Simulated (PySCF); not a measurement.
Isomers of C3H16Si4.

All values: wB97X-D/def2-SVPD (PySCF) at PBE0-D3(BJ)/def2-SVP geometries, gas phase, one conformer each. Core orbitals are frozen in the response; Δα² is half the sum of the squared differences of the principal polarisabilities.

Question: Rank by mean static polarisability, lowest first.
A. `[CH3:1][CH2:2][CH2:3][SiH2:4][SiH:5]([SiH3:6])[SiH3:7]` with C1–C2–C3–Si4 179°, C2–C3–Si4–Si5 -179°, C3–Si4–Si5–Si6 61°
B. `[CH3:1][CH2:2][SiH2:3][Si@@H:4]([SiH3:5])[SiH2:6][CH3:7]` with C1–C2–Si3–Si4 180°, C2–Si3–Si4–Si5 -41°, Si3–Si4–Si6–C7 -52°
C. `[SiH3:1][CH2:2][SiH2:3][CH2:4][SiH2:5][CH2:6][SiH3:7]` with Si1–C2–Si3–C4 58°, C2–Si3–C4–Si5 179°, Si3–C4–Si5–C6 -63°, C4–Si5–C6–Si7 -177°
D. `[CH3:1][SiH2:2][C@H:3]([SiH3:4])[SiH2:5][CH2:6][SiH3:7]` with C1–Si2–C3–Si4 65°, Si2–C3–Si5–C6 -56°, C3–Si5–C6–Si7 -56°

Answer: D (21.28 Å³), C (21.79 Å³), B (23.29 Å³), A (23.86 Å³).

Question: Rank by HOMO–LUMO gap, lowest first.
A. `[SiH3:1][CH2:2][SiH2:3][CH2:4][SiH2:5][CH2:6][SiH3:7]` with Si1–C2–Si3–C4 58°, C2–Si3–C4–Si5 179°, Si3–C4–Si5–C6 -63°, C4–Si5–C6–Si7 -177°
B. `[CH3:1][SiH2:2][C@H:3]([SiH3:4])[SiH2:5][CH2:6][SiH3:7]` with C1–Si2–C3–Si4 65°, Si2–C3–Si5–C6 -56°, C3–Si5–C6–Si7 -56°
C. `[CH3:1][CH:2]([CH3:3])[SiH2:4][SiH2:5][SiH2:6][SiH3:7]` with C1–C2–Si4–Si5 -177°, C2–Si4–Si5–Si6 45°, Si4–Si5–Si6–Si7 54°
D. `[CH3:1][CH2:2][SiH2:3][Si@@H:4]([SiH3:5])[SiH2:6][CH3:7]` with C1–C2–Si3–Si4 180°, C2–Si3–Si4–Si5 -41°, Si3–Si4–Si6–C7 -52°

Answer: D (10.72 eV), C (10.88 eV), B (11.90 eV), A (12.04 eV).

All values together:

```
                           SMILES  μ (D)  HOMO (eV)  LUMO (eV)  α (Å³)  Δα (Å³)  ΔSCF removal energy (eV)
      CCC[SiH2][SiH2][SiH2][SiH3]   1.12      -9.37       1.49   23.86     9.07                      9.33
     CCC[SiH2][SiH]([SiH3])[SiH3]   1.08      -9.42       1.45   23.86     8.13                      9.35
      [SiH3]C[SiH2]C[SiH2]C[SiH3]   1.75     -10.21       1.83   21.79     8.63                     10.21
C[SiH2][C@H]([SiH3])[SiH2]C[SiH3]   0.96     -10.24       1.65   21.28     3.78                     10.21
   CC[SiH2][Si@@H]([SiH3])[SiH2]C   1.30      -9.32       1.39   23.29     3.67                      9.26
  CC(C)[Si]([SiH3])([SiH3])[SiH3]   1.21      -9.49       1.38   23.43     1.57                      9.41
 C[Si@@H](C[SiH3])C([SiH3])[SiH3]   0.72     -10.18       1.77   21.36     4.56                     10.12
    CC(C)[SiH2][SiH2][SiH2][SiH3]   0.83      -9.43       1.45   23.26     3.84                      9.39
```

Conformers: `[CH3:1][CH2:2][CH2:3][SiH2:4][SiH2:5][SiH2:6][SiH3:7]` with C1–C2–C3–Si4 -179°, C2–C3–Si4–Si5 180°, C3–Si4–Si5–Si6 177°, Si4–Si5–Si6–Si7 57°; `[CH3:1][CH2:2][CH2:3][SiH2:4][SiH:5]([SiH3:6])[SiH3:7]` with C1–C2–C3–Si4 179°, C2–C3–Si4–Si5 -179°, C3–Si4–Si5–Si6 61°; `[SiH3:1][CH2:2][SiH2:3][CH2:4][SiH2:5][CH2:6][SiH3:7]` with Si1–C2–Si3–C4 58°, C2–Si3–C4–Si5 179°, Si3–C4–Si5–C6 -63°, C4–Si5–C6–Si7 -177°; `[CH3:1][SiH2:2][C@H:3]([SiH3:4])[SiH2:5][CH2:6][SiH3:7]` with C1–Si2–C3–Si4 65°, Si2–C3–Si5–C6 -56°, C3–Si5–C6–Si7 -56°; `[CH3:1][CH2:2][SiH2:3][Si@@H:4]([SiH3:5])[SiH2:6][CH3:7]` with C1–C2–Si3–Si4 180°, C2–Si3–Si4–Si5 -41°, Si3–Si4–Si6–C7 -52°; `[CH3:1][Si@@H:2]([CH2:3][SiH3:4])[CH:5]([SiH3:6])[SiH3:7]` with C1–Si2–C3–Si4 -55°, C1–Si2–C5–Si6 -47°; `[CH3:1][CH:2]([CH3:3])[SiH2:4][SiH2:5][SiH2:6][SiH3:7]` with C1–C2–Si4–Si5 -177°, C2–Si4–Si5–Si6 45°, Si4–Si5–Si6–Si7 54°.

Q: By how much does the ΔSCF value exceed −ε(HOMO) over the species that have both?

A: By -0.08 to 0.00 eV, -0.05 eV on average, over 8 species.

Cost: 8 timed runs behind this (TDDFT wB97X-D/def2-SVPD; inputs of 23 atoms) needed 8.2 to 21 min of wall time each (median 15 min), on one thread of Arm Neoverse N1 or Intel Xeon 6975P-C. The hosts were shared with other jobs.
